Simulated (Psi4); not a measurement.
CH7GaO3 (SMILES O.[CH3][Ga]([OH])[OH]), singlet, geometry from GFN2-xTB (such geometries of metal compounds can be far from the true shape), atoms displaced at random by about 0.08 Å a coordinate; TPSS/STO-3G, gradient run with Psi4.

Psi4 was given this input:
```
memory 2 GB

molecule {
0 1
Ga    0.12475593   -0.15586018   -0.11063931
C     1.67106799    1.40449634   -0.53440504
H     2.22395740    1.01624663   -1.27520077
H     2.13191668    1.50191823    0.16472544
H     1.09635252    2.32708926   -0.88307833
O     0.13353119   -1.56467483    0.87636410
H     1.13921219   -2.04767768    0.77951396
O    -1.36303473   -0.28815844   -1.27776492
H    -1.11687713   -0.31209279   -2.16457689
O    -1.07260987    0.67360675    1.53099071
H    -1.09230237   -0.21781237    1.84413713
H    -2.03597025    0.64276769    0.88097180
symmetry c1
no_reorient
no_com
}

set {
  basis sto-3g
}

gradient('tpss')
print_variables()
```

Write the output that Psi4 gives for this input, abridged.


```
gradient() will perform analytic gradient computation.

   => Loading Basis Set <=

    Name: STO-3G
    Role: ORBITAL
    Keyword: BASIS

         ---------------------------------------------------------
                                   SCF
               by Justin Turney, Rob Parrish, Andy Simmonett
                          and Daniel G. A. Smith
                              RKS Reference
         ---------------------------------------------------------

  ==> Geometry <==

    Molecular point group: c1
    Full point group: C1

    Geometry (in Angstrom), charge = 0, multiplicity = 1:

       Center              X                  Y                   Z               Mass
    ------------   -----------------  -----------------  -----------------  -----------------
         GA           0.124755930000    -0.155860180000    -0.110639310000    68.925573500000
         C            1.671067990000     1.404496340000    -0.534405040000    12.000000000000
         H            2.223957400000     1.016246630000    -1.275200770000     1.007825032230
         H            2.131916680000     1.501918230000     0.164725440000     1.007825032230
         H            1.096352520000     2.327089260000    -0.883078330000     1.007825032230
         O            0.133531190000    -1.564674830000     0.876364100000    15.994914619570
         H            1.139212190000    -2.047677680000     0.779513960000     1.007825032230
         O           -1.363034730000    -0.288158440000    -1.277764920000    15.994914619570
         H           -1.116877130000    -0.312092790000    -2.164576890000     1.007825032230
         O           -1.072609870000     0.673606750000     1.530990710000    15.994914619570
         H           -1.092302370000    -0.217812370000     1.844137130000     1.007825032230
         H           -2.035970250000     0.642767690000     0.880971800000     1.007825032230

  Running in c1 symmetry.

  Rotational constants: A =      0.10945  B =      0.08598  C =      0.07991 [cm^-1]
  Rotational constants: A =   3281.31613  B =   2577.65542  C =   2395.70687 [MHz]
  Nuclear repulsion =  406.403289593947022

  Charge       = 0
  Multiplicity = 1
  Electrons    = 68
  Nalpha       = 34
  Nbeta        = 34

  ==> Algorithm <==

  SCF Algorithm Type is DF.
  DIIS enabled.
  MOM disabled.
  Fractional occupation disabled.
  Guess Type is SAD.
  Energy threshold   = 1.00e-08
  Density threshold  = 1.00e-08
  Integral threshold = 1.00e-12

  ==> Primary Basis <==

  Basis Set: STO-3G
    Blend: STO-3G
    Number of shells: 27
    Number of basis functions: 45
    Number of Cartesian functions: 46
    Spherical Harmonics?: true
    Max angular momentum: 2

  ==> DFT Potential <==

   => LibXC <=

    Version 7.1.2
    S. Lehtola, C. Steigemann, M. J. T. Oliveira, and M. A. L. Marques,  SoftwareX 7, 1–5 (2018) (10.1016/j.softx.2017.11.002)

   => Composite Functional: TPSS <=

    TPSS Meta-GGA XC Functional

    J. Tao, et al., Phys. Rev. Lett., 91, 146401, 2003

    Deriv               =              1
    GGA                 =           TRUE
    Meta                =           TRUE

    Exchange Hybrid     =          FALSE
    MP2 Hybrid          =          FALSE

   => Exchange Functionals <=

    1.0000   XC_MGGA_X_TPSS

   => Correlation Functionals <=

    1.0000   XC_MGGA_C_TPSS

   => LibXC Density Thresholds  <==

    XC_MGGA_C_TPSS:  1.00E-15
    XC_MGGA_X_TPSS:  1.00E-15

   => Molecular Quadrature <=

    Radial Scheme          =       TREUTLER
    Pruning Scheme         =           NONE
    Nuclear Scheme         =       TREUTLER

    Blocking Scheme        =         OCTREE
    BS radius alpha        =              1
    Pruning alpha          =              1
    Radial Points          =             75
    Spherical Points       =            302
    Total Points           =         256471
    Total Blocks           =           1971
    Max Points             =            256
    Max Functions          =             42
    Weights Tolerance      =       1.00E-15

   => Loading Basis Set <=

    Name: (STO-3G AUX)
    Role: JKFIT
    Keyword: DF_BASIS_SCF

  ==> Integral Setup <==

  SCF_SUBTYPE=INCORE selected. In-core MEM_DF algorithm will be used.
  Using in-core AOs.

  ==> MemDFJK: Density-Fitted J/K Matrices <==

    J tasked:                   Yes
    K tasked:                    No
    wK tasked:                   No
    Algorithm:                 Core
    Schwarz Cutoff:           1E-12
    Mask sparsity (%):       2.5679
    Fitting Condition:        1E-10

   => Auxiliary Basis Set <=

  Basis Set: (STO-3G AUX)
    Blend: DEF2-UNIVERSAL-JKFIT
    Number of shells: 202
    Number of basis functions: 698
    Number of Cartesian functions: 879
    Spherical Harmonics?: true
    Max angular momentum: 5

  Minimum eigenvalue in the overlap matrix is 1.5210813391E-01.
  Reciprocal condition number of the overlap matrix is 6.3243410976E-02.
    Using symmetric orthogonalization.

  ==> Pre-Iterations <==

  SCF Guess: Superposition of Atomic Densities via on-the-fly atomic UHF (no occupation information).

   -------------------------
    Irrep   Nso     Nmo
   -------------------------
     A         45      45
   -------------------------
    Total      45      45
   -------------------------

  ==> Iterations <==

                           Total Energy        Delta E     RMS |[F,P]|

   @DF-RKS iter SAD: -2163.56406460926746   -2.16356e+03   0.00000e+00
   @DF-RKS iter   1: -2165.57577586382467   -2.01171e+00   1.99242e-02 ADIIS/DIIS
   @DF-RKS iter   2: -2116.94296624163280    4.86328e+01   8.67588e-02 ADIIS/DIIS
   @DF-RKS iter   3: -2166.00676151067319   -4.90638e+01   2.08077e-02 ADIIS/DIIS
   @DF-RKS iter   4: -2166.36542497290247   -3.58663e-01   8.12685e-03 ADIIS/DIIS
   @DF-RKS iter   5: -2166.16810401166504    1.97321e-01   1.89925e-02 ADIIS/DIIS
   @DF-RKS iter   6: -2163.75327984974820    2.41482e+00   4.52518e-02 ADIIS/DIIS
[...]
  @DF-RKS Final Energy: -2166.53640023221487
    Total Energy =                      -2166.5364002322148735
[...]

Computation Completed

Properties will be evaluated at   0.000000,   0.000000,   0.000000 [a0]

Properties computed using the SCF density matrix

 Multipole Moments:

 ------------------------------------------------------------------------------------
     Multipole            Electronic (a.u.)      Nuclear  (a.u.)        Total (a.u.)
 ------------------------------------------------------------------------------------

 L = 1.  Multiply by 2.5417464519 to convert [e a0] to [Debye]
 Dipole X            :          3.5690658           -4.1135114           -0.5444456
 Dipole Y            :          5.3308563           -5.5332329           -0.2023765
 Dipole Z            :         -2.8732152            3.3012809            0.4280657
 Magnitude           :                                                    0.7215382

 ------------------------------------------------------------------------------------

         ------------------------------------------------------------
                                   SCF GRAD
                          Rob Parrish, Justin Turney,
                       Andy Simmonett, and Alex Sokolov
         ------------------------------------------------------------

  ==> Geometry <==

    Molecular point group: c1
    Full point group: C1

    Geometry (in Angstrom), charge = 0, multiplicity = 1:

       Center              X                  Y                   Z               Mass
    ------------   -----------------  -----------------  -----------------  -----------------
         GA           0.124755930000    -0.155860180000    -0.110639310000    68.925573500000
         C            1.671067990000     1.404496340000    -0.534405040000    12.000000000000
         H            2.223957400000     1.016246630000    -1.275200770000     1.007825032230
         H            2.131916680000     1.501918230000     0.164725440000     1.007825032230
         H            1.096352520000     2.327089260000    -0.883078330000     1.007825032230
         O            0.133531190000    -1.564674830000     0.876364100000    15.994914619570
         H            1.139212190000    -2.047677680000     0.779513960000     1.007825032230
         O           -1.363034730000    -0.288158440000    -1.277764920000    15.994914619570
         H           -1.116877130000    -0.312092790000    -2.164576890000     1.007825032230
         O           -1.072609870000     0.673606750000     1.530990710000    15.994914619570
         H           -1.092302370000    -0.217812370000     1.844137130000     1.007825032230
         H           -2.035970250000     0.642767690000     0.880971800000     1.007825032230

  Nuclear repulsion =  406.403289593947022

  ==> Basis Set <==

  Basis Set: STO-3G
    Blend: STO-3G
    Number of shells: 27
    Number of basis functions: 45
    Number of Cartesian functions: 46
    Spherical Harmonics?: true
    Max angular momentum: 2

  ==> DFJKGrad: Density-Fitted SCF Gradients <==

    Gradient:                    1
    J tasked:                  Yes
    K tasked:                   No
    wK tasked:                  No
    Integrals threads:           1
    Schwarz Cutoff:          1E-12
    Fitting Condition:       1E-10

   => Auxiliary Basis Set <=

  Basis Set: (STO-3G AUX)
    Blend: DEF2-UNIVERSAL-JKFIT
    Number of shells: 202
    Number of basis functions: 698
    Number of Cartesian functions: 879
    Spherical Harmonics?: true
    Max angular momentum: 5

  ==> DFT Potential <==

   => LibXC <=

    Version 7.1.2
    S. Lehtola, C. Steigemann, M. J. T. Oliveira, and M. A. L. Marques,  SoftwareX 7, 1–5 (2018) (10.1016/j.softx.2017.11.002)

   => Composite Functional: TPSS <=

    TPSS Meta-GGA XC Functional

    J. Tao, et al., Phys. Rev. Lett., 91, 146401, 2003

    Deriv               =              1
    GGA                 =           TRUE
    Meta                =           TRUE

    Exchange Hybrid     =          FALSE
    MP2 Hybrid          =          FALSE

   => Exchange Functionals <=

    1.0000   XC_MGGA_X_TPSS

   => Correlation Functionals <=

    1.0000   XC_MGGA_C_TPSS

   => LibXC Density Thresholds  <==

    XC_MGGA_C_TPSS:  1.00E-15
    XC_MGGA_X_TPSS:  1.00E-15

   => Molecular Quadrature <=

    Radial Scheme          =       TREUTLER
    Pruning Scheme         =           NONE
    Nuclear Scheme         =       TREUTLER

    Blocking Scheme        =         OCTREE
    BS radius alpha        =              1
    Pruning alpha          =              1
    Radial Points          =             75
    Spherical Points       =            302
    Total Points           =         256471
    Total Blocks           =           1971
    Max Points             =            256
    Max Functions          =             42
    Weights Tolerance      =       1.00E-15

  -Total Gradient:
     Atom            X                  Y                   Z
    ------   -----------------  -----------------  -----------------
       1       -0.030205276583     0.023665747627     0.029275868917
       2        0.339135151273     0.033539709597     0.279930999039
       3       -0.050160299950     0.032417615059     0.074659245400
       4       -0.222322484512    -0.057774172956    -0.349319701446
       5       -0.023917463094     0.021676667455    -0.011972215766
       6       -0.039895497795    -0.015314655514     0.035682829298
       7        0.056594883191    -0.034177335582    -0.009940118105
       8        0.014152273536    -0.006902457552    -0.180032061935
       9       -0.048770510199    -0.005586677583     0.124573539304
      10        0.053824168108    -0.098745384992     0.097906278009
      11        0.005805790953     0.109240942929    -0.047198473757
      12       -0.054227336126    -0.002544144637    -0.042765320821

  Variable Map:
  ----------------------------------------------------------------------------
[...]
  Array Variable Map:
  ----------------------------------------------------------------------------
[...]
[...]
```
